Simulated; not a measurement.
C$_{2}$H$_{8}$O$_{2}$Si (`CO[SiH2]CO`). The species carries charge 0 and has multiplicity 1.

```xyz
13

C    -0.2397   -0.5559    1.8526
O    -0.9108   -0.6651    0.6179
Si   -0.8730    0.5261   -0.5244
C     0.8205    0.4931   -1.3447
O     1.1533   -0.8178   -1.7854
H    -0.4934   -1.4270    2.4589
H    -0.5438    0.3463    2.3955
H     0.8491   -0.5307    1.7237
H    -1.1195    1.8585    0.1017
H    -1.9416    0.1823   -1.4910
H     0.8245    1.1402   -2.2276
H     1.5926    0.8937   -0.6698
H     0.8818   -1.4434   -1.1074
```

Task: List the harmonic frequencies (cm⁻¹, unscaled) at PBE0-D4/def2-TZVP. (Best estimate.)

Result: the program gave: 57, 77, 102, 162, 238, 312, 356, 566, 646, 737, 768, 807, 910, 939, 1068, 1146, 1169, 1183, 1212, 1279, 1384, 1464, 1482, 1496, 1499, 2189, 2252, 2987, 3012, 3072, 3079, 3121, 3839.

Task: Is this a minimum?

Result: Yes, all 33 modes are real.

Task: Give the ideal-gas thermochemistry at 298.15 K and 1 bar (rigid rotor, harmonic oscillator; point group C1, symmetry number 1).

Result: Zero-point energy 266.8 kJ/mol; H(298) − E = 290.0 kJ/mol; entropy 364.7 J/(mol·K), of which translation 165.3, rotation 111.7, vibration 87.8; G(298) − E = 181.2 kJ/mol. Modes under 100 cm⁻¹ are hindered rotations or soft bends, so the harmonic entropy is rough.

Task: And at 400, 500, 600, 800 and 1000 K?

Result: 
```
T (K)  H − E (kJ/mol)  S (J/mol/K)  G − E (kJ/mol)
  400           303.0        402.2           142.2
  500           318.2        436.0           100.2
  600           335.5        467.4            55.0
  800           374.7        523.7           -44.2
 1000           418.9        572.9          -154.0
```

Wall-clock times of runs on this molecule (13 atoms): PBE0-D4/def2-TZVP relaxation, 37 s; PBE0-D4/def2-TZVP vibrational analysis, 2.6 min. They ran on 4 threads of Arm Neoverse V2. The hosts were shared, so the times are rough. The program was a development build.
